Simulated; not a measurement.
Two isomers of C2H8N2Si: A = `NC1NC[SiH2]1`, B = `C=N[SiH2]NC`.

Computed with an electronic-structure code on PBE0-D4/def2-TZVP structures; ΔE is electronic, products minus reactants. CCSD(T)/CBS adds triple-zeta CCSD(T) − MP2 to the extrapolated MP2 energy (def2 sets, frozen cores). Functionals use def2-TZVPP. Each species was taken in one conformer, which may not be the lowest. Close contacts that the SMILES don't draw, and that count in the energies: Si···N 2.37 Å in `NC1NC[SiH2]1`.

(1) Which isomer does CCSD(T)/CBS put lower? Give the gap. (An estimate is asked.)

(2) Give E(B) − E(A) in kJ/mol with CCSD(T)/def2-TZVPP, PBE0-D4, r2SCAN-D4, PBE-D4, HF/def2-TZVPP, B2PLYP, CCSD/def2-TZVPP. (Estimate.)

Largest T1 diagnostic: 0.012.

Answers

(1) Computed: B, by 149.5 kJ/mol.

(2) The calculation gave: CCSD(T)/def2-TZVPP -152.5, PBE0-D4 -126.7, r2SCAN-D4 -142.4, PBE-D4 -125.2, HF/def2-TZVPP -197.4, B2PLYP -162.1, CCSD/def2-TZVPP -156.5. None reverses the order clearly.

The D4 term adds +3.4 kJ/mol with B3LYP and +1.4 kJ/mol with PBE0; it sums over pairs of atoms, weighted by their polarisabilities, and B3LYP, whose exchange is more repulsive, gets the larger term. In def2-TZVPP, CCSD(T) changes the Hartree–Fock value by +45.0 kJ/mol (the triples alone add +4.1 kJ/mol) and MP2 changes it by +47.9 kJ/mol.

B3LYP here is the variant with VWN-RPA as its local correlation; programs differ in this.

Wall-clock times of runs on species here (13 atoms): PBE-D4/def2-TZVPP single point (2 runs), 2.4 to 3.4 s each; r2SCAN-D4/def2-TZVPP single point (2 runs), 4.4 to 6.5 s each; PBE0-D4/def2-TZVP relaxation (2 runs), 37 to 43 s each; PBE0-D4/def2-TZVP vibrational analysis, 3.9 min. They ran on 4 threads of Arm Neoverse V2 (where recorded). Some hosts were shared, so the times are rough. The program was a development build.
